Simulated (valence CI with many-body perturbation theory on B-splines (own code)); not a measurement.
**Valence orbitals of Ra17+**

Calculated by relativistic CI+MBPT: three valence electrons over a frozen Dirac-Fock core [Xe] 4f14, radial functions for each j: 9 s, 9 p, 10 d, 8 f, 5 g, 3 h, 1 i, with the one-electron correlation potential Σ1 (screened to all orders), the two-electron term Σ2, the three-electron term Σ3, Breit, model QED; selected single and double excitations, second order for the rest (own B-spline code, finite nucleus).

No measured spectrum was set against this ion. As an estimate, terms of the open shell hold to 2 to 4 % of their energy, and close levels can change places. The list stops below the first excitations out of the core. Only levels of the ground parity were solved; by the run's estimate the other parity begins above the list, which can be wrong where configurations are misplaced.

These are the spectroscopic orbitals of the CI (the correlating ones are not listed), shaped by the core and the other valence electrons. h is the expectation value of the core's Dirac-Fock operator, without the valence repulsion; Σ1 is computed up to l = 3 at one energy for each symmetry, that of its lowest orbital but kept below the first core excitation, so for empty shells it is not the orbital's own correlation shift; Breit and QED include the response of the core.

```tsv
Orbital	h (hartree)	Σ1 (cm⁻¹)	Breit (cm⁻¹)	QED (cm⁻¹)	⟨r⟩ (bohr)
6s1/2	-12.274	-13722	1545	1425	1.300
7s1/2	-7.7875	-5010	779	709	2.045
8s1/2	-5.4033	-2527	440	405	2.955
6p1/2	-11.355	-12081	2365	77.5	1.366
7p1/2	-7.3109	-4789	1226	41.2	2.138
8p1/2	-5.1225	-2497	704	24.3	3.077
6p3/2	-10.721	-9432	1138	167	1.454
7p3/2	-6.9846	-3984	610	89.9	2.242
8p3/2	-4.9309	-2135	411	53.4	3.200
5d3/2	-15.957	-17675	1884	-374	0.8657
6d3/2	-9.2689	-7052	785	-107	1.587
7d3/2	-6.2046	-3400	425	-55.2	2.441
5d5/2	-15.671	-16555	894	-218	0.8846
6d5/2	-9.1475	-6941	427	-51.4	1.610
7d5/2	-6.1393	-3376	243	-25.9	2.468
5f5/2	-11.697	-25681	-65.5	-231	1.046
6f5/2	-7.4356	-7572	32.8	-91.8	1.856
5f7/2	-11.643	-23185	-411	-188	1.054
6f7/2	-7.4065	-7172	-128	-72.4	1.865
5g7/2	-8.4217		-217	-62.6	1.333
5g9/2	-8.4234		-264	-58.7	1.333
```

Among the shells of the start configuration 5d3, Σ1 is largest in size for 5d3/2, where it is 0.50 % of h.

Lowest root of each symmetry, sizes in configuration state functions:

```
   J  Parity  Roots  Reference  Variational  Second order  Change by selected CI (cm⁻¹)  Change by second order (cm⁻¹)
 1/2    even      3         40         4502         19929                         -2321                             -2
 3/2    even      6         71         7648         33581                         -2263                             -2
 5/2    even      6         85         9566         49186                         -1554                             -1
 7/2    even      4         80         9108         43231                         -2071                             -3
 9/2    even      3         68         6837         38320                         -2350                             -4
11/2    even      1         44         4783         26260                         -2575                             -4
```

Run time: the run behind this took 92 s of wall time on one thread of Arm Neoverse V1. The host was shared with other jobs.
